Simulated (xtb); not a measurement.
xtb input (GFN1-xTB):

```bash
xtb mol.xyz --gfn 1 --sp --chrg -1 --uhf 0
```
mol.xyz:
```
3

B     -0.21756151    -0.02968215    -0.05443514
H      0.43587359    -0.51872381     0.89116301
H      0.65193396     0.66713454    -0.61898733
```

Output:

```
-----------------------------------------------------------
     |                   =====================                   |
     |                           x T B                           |
     |                   =====================                   |
     |                         S. Grimme                         |
     |          Mulliken Center for Theoretical Chemistry        |
     |                    University of Bonn                     |
      -----------------------------------------------------------

   xtb is free software: you can redistribute it and/or modify it under
   the terms of the GNU Lesser General Public License as published by
   the Free Software Foundation, either version 3 of the License, or
   (at your option) any later version.

   xtb is distributed in the hope that it will be useful,
   but WITHOUT ANY WARRANTY; without even the implied warranty of
   MERCHANTABILITY or FITNESS FOR A PARTICULAR PURPOSE.  See the
   GNU Lesser General Public License for more details.

   Cite this work as:
   * C. Bannwarth, E. Caldeweyher, S. Ehlert, A. Hansen, P. Pracht,
     J. Seibert, S. Spicher, S. Grimme, WIREs Comput. Mol. Sci., 2020, 11,
     e01493. DOI: 10.1002/wcms.1493

   for GFN2-xTB:
   * C. Bannwarth, S. Ehlert and S. Grimme., J. Chem. Theory Comput., 2019,
     15, 1652-1671. DOI: 10.1021/acs.jctc.8b01176
   for GFN1-xTB:
   * S. Grimme, C. Bannwarth, P. Shushkov, J. Chem. Theory Comput., 2017,
     13, 1989-2009. DOI: 10.1021/acs.jctc.7b00118
   for GFN0-xTB:
   * P. Pracht, E. Caldeweyher, S. Ehlert, S. Grimme, ChemRxiv, 2019, preprint.
     DOI: 10.26434/chemrxiv.8326202.v1
   for GFN-FF:
   * S. Spicher and S. Grimme, Angew. Chem. Int. Ed., 2020, 59, 15665-15673.
     DOI: 10.1002/anie.202004239

   for ALPB and GBSA implicit solvation:
   * S. Ehlert, M. Stahn, S. Spicher, S. Grimme, J. Chem. Theory Comput.,
     2021, 17, 4250-4261. DOI: 10.1021/acs.jctc.1c00471

   for ddCOSMO and CPCM-X implicit solvation:
   * M. Stahn, S. Ehlert, S. Grimme, J. Phys. Chem. A,
     2023, XX, XXXX-XXXX. DOI: 10.1021/acs.jpca.3c04382

   for DFT-D4:
   * E. Caldeweyher, C. Bannwarth and S. Grimme, J. Chem. Phys., 2017,
     147, 034112. DOI: 10.1063/1.4993215
   * E. Caldeweyher, S. Ehlert, A. Hansen, H. Neugebauer, S. Spicher,
     C. Bannwarth and S. Grimme, J. Chem. Phys., 2019, 150, 154122.
     DOI: 10.1063/1.5090222
   * E. Caldeweyher, J.-M. Mewes, S. Ehlert and S. Grimme, Phys. Chem. Chem. Phys.
     2020, 22, 8499-8512. DOI: 10.1039/D0CP00502A

   for sTDA-xTB:
   * S. Grimme and C. Bannwarth, J. Chem. Phys., 2016, 145, 054103.
     DOI: 10.1063/1.4959605

   in the mass-spec context:
   * V. Asgeirsson, C. Bauer and S. Grimme, Chem. Sci., 2017, 8, 4879.
     DOI: 10.1039/c7sc00601b
   * J. Koopman and S. Grimme, ACS Omega 2019, 4, 12, 15120-15133.
     DOI: 10.1021/acsomega.9b02011

   for metadynamics refer to:
   * S. Grimme, J. Chem. Theory Comput., 2019, 155, 2847-2862
     DOI: 10.1021/acs.jctc.9b00143

   for SPH calculations refer to:
   * S. Spicher and S. Grimme, J. Chem. Theory Comput., 2021, 17, 1701-1714
     DOI: 10.1021/acs.jctc.0c01306

   for ONIOM refer to:
   * C. Plett, A. Katbashev, S. Ehlert, S. Grimme, M. Bursch,
     Phys. Chem. Chem. Phys., 2023, 25, 17860-17868. DOI: 10.1039/D3CP02178E

   for DIPRO refer to:
   * J. Kohn, N. Gildemeister, S. Grimme, D. Fazzi, A. Hansen,
     J. Chem. Phys., 2023, just accepted.

   for PTB refer to:
   * S. Grimme, M. Mueller, A. Hansen, J. Chem. Phys., 2023, 158, 124111.
     DOI: 10.1063/5.0137838

   with help from (in alphabetical order)
   P. Atkinson, C. Bannwarth, F. Bohle, G. Brandenburg, E. Caldeweyher
   M. Checinski, S. Dohm, S. Ehlert, S. Ehrlich, I. Gerasimov, C. Hölzer
   A. Katbashev, J. Kohn, J. Koopman, C. Lavigne, S. Lehtola, F. März, M. Müller,
   F. Musil, H. Neugebauer, J. Pisarek, C. Plett, P. Pracht, F. Pultar,
   J. Seibert, P. Shushkov, S. Spicher, M. Stahn, M. Steiner, T. Strunk,
   J. Stückrath, T. Rose, and J. Unsleber

   ID    Z sym.   atoms
    1    5 B      1
    2    1 H      2, 3

           -------------------------------------------------
          |                Calculation Setup                |
           -------------------------------------------------

           -------------------------------------------------
          |                 G F N 1 - x T B                 |
           -------------------------------------------------

        Reference                      10.1021/acs.jctc.7b00118
      * Hamiltonian:
        H0-scaling (s, p, d)           1.850000    2.250000    2.000000
        zeta-weighting                 0.000000
      * Dispersion:
        s8                             2.400000
        a1                             0.630000
        a2                             5.000000
        s9                             0.000000
      * Repulsion:
        kExp                           1.500000
        rExp                           1.000000
      * Coulomb:
        alpha                          2.000000
        third order                    atomic
        anisotropic                    false
      * Halogen bond correction:
        rad-scale                      1.300000
        damping                        0.440000

          ...................................................
          :                      SETUP                      :
          :.................................................:
          :  # basis functions                   8          :
          :  # atomic orbitals                   8          :
          :  # shells                            6          :
          :  # electrons                         6          :
          :  # halogen bonds                     0          :
          :  max. iterations                   250          :
          :  Hamiltonian                  GFN1-xTB          :
          :  restarted?                      false          :
          :  GBSA solvation                  false          :
          :  PC potential                    false          :
          :  electronic temp.          300.0000000     K    :
          :  accuracy                    1.0000000          :
          :  -> integral cutoff          0.2500000E+02      :
          :  -> integral neglect         0.1000000E-07      :
          :  -> SCF convergence          0.1000000E-05 Eh   :
          :  -> wf. convergence          0.2000000E-04 e    :
          :  Broyden damping             0.4000000          :
          :  net charge                         -1          :
          :  unpaired electrons                  0          :
          ...................................................

 iter      E             dE          RMSdq      gap      omega  full diag
   1     -2.5384043 -0.253840E+01  0.818E+00    1.71       0.0  T
   2     -2.5385110 -0.106716E-03  0.494E+00    1.70       1.0  T
   3     -2.5387009 -0.189848E-03  0.195E-01    1.68       1.0  T
   4     -2.5387545 -0.536345E-04  0.150E-01    1.67       1.0  T
   5     -2.5388595 -0.104977E-03  0.295E-02    1.63       2.0  T
   6     -2.5388645 -0.501298E-05  0.891E-03    1.62       6.5  T
   7     -2.5388644  0.147514E-06  0.933E-03    1.61       6.2  T
   8     -2.5388650 -0.663069E-06  0.118E-03    1.62      48.8  T
   9     -2.5388650 -0.102108E-07  0.110E-05    1.62    5260.6  T
  10     -2.5388650 -0.874856E-12  0.608E-08    1.62  100000.0  T

   *** convergence criteria satisfied after 10 iterations ***

         #    Occupation            Energy/Eh            Energy/eV
      -------------------------------------------------------------
         1        2.0000           -0.3024530              -8.2302
         2        2.0000           -0.1951773              -5.3110
         3        2.0000           -0.1274631              -3.4684 (HOMO)
         4                         -0.0679895              -1.8501 (LUMO)
         5                          0.1970269               5.3614
         6                          0.2287266               6.2240
         7                          0.3992680              10.8646
         8                          0.5077544              13.8167
      -------------------------------------------------------------
                  HL-Gap            0.0594735 Eh            1.6184 eV
             Fermi-level           -0.0977180 Eh           -2.6590 eV

 SCC (total)                   0 d,  0 h,  0 min,  0.001 sec
 SCC setup                      ...        0 min,  0.000 sec (  6.016%)
 Dispersion                     ...        0 min,  0.000 sec (  3.060%)
 classical contributions        ...        0 min,  0.000 sec (  1.198%)
 integral evaluation            ...        0 min,  0.000 sec ( 15.918%)
 iterations                     ...        0 min,  0.000 sec ( 50.139%)
 molecular gradient             ...        0 min,  0.000 sec ( 16.772%)
 printout                       ...        0 min,  0.000 sec (  6.355%)

         :::::::::::::::::::::::::::::::::::::::::::::::::::::
         ::                     SUMMARY                     ::
         :::::::::::::::::::::::::::::::::::::::::::::::::::::
         :: total energy              -2.524066964917 Eh    ::
         :: gradient norm              0.016518938478 Eh/a0 ::
         :: HOMO-LUMO gap              1.618357250410 eV    ::
         ::.................................................::
         :: SCC energy                -2.538865043132 Eh    ::
         :: -> electrostatic           0.128743843394 Eh    ::
         :: repulsion energy           0.015018326039 Eh    ::
         :: dispersion energy         -0.000220247823 Eh    ::
         :: halogen bond corr.         0.000000000000 Eh    ::
         :: add. restraining           0.000000000000 Eh    ::
         :: total charge              -1.000000000000 e     ::
         :::::::::::::::::::::::::::::::::::::::::::::::::::::

           -------------------------------------------------
          |                Property Printout                |
           -------------------------------------------------

    * Orbital Energies and Occupations

         #    Occupation            Energy/Eh            Energy/eV
      -------------------------------------------------------------
         1        2.0000           -0.3024530              -8.2302
         2        2.0000           -0.1951773              -5.3110
         3        2.0000           -0.1274631              -3.4684 (HOMO)
         4                         -0.0679895              -1.8501 (LUMO)
         5                          0.1970269               5.3614
         6                          0.2287266               6.2240
         7                          0.3992680              10.8646
         8                          0.5077544              13.8167
      -------------------------------------------------------------
                  HL-Gap            0.0594735 Eh            1.6184 eV
             Fermi-level           -0.0977180 Eh           -2.6590 eV

  Mulliken/CM5 charges         n(s)   n(p)   n(d)
     1B    -1.02779 -1.20202   1.616  2.411  0.000
     2H     0.01390  0.10101   0.986  0.000  0.000
     3H     0.01390  0.10101   0.986  0.000  0.000

Wiberg/Mayer (AO) data.
largest (>0.10) Wiberg bond orders for each atom

 ---------------------------------------------------------------------------
     #   Z sym  total        # sym  WBO       # sym  WBO       # sym  WBO
 ---------------------------------------------------------------------------
     1   5 B    2.032 --     3 H    1.016     2 H    1.016
     2   1 H    1.017 --     1 B    1.016
     3   1 H    1.017 --     1 B    1.016
 ---------------------------------------------------------------------------

Topologies differ in total number of bonds
Writing topology from bond orders to xtbtopo.mol

 dipole moment from electron density (au)
Note: The following floating-point exceptions are signalling: IEEE_DENORMAL
normal termination of xtb
     X       Y       Z
   1.0725   0.1463   0.2684  total (Debye):    2.835

           -------------------------------------------------
          | TOTAL ENERGY               -2.524066964917 Eh   |
          | GRADIENT NORM               0.016518938478 Eh/α |
          | HOMO-LUMO GAP               1.618357250410 eV   |
           -------------------------------------------------

------------------------------------------------------------------------
------------------------------------------------------------------------
 total:
 SCF:
```
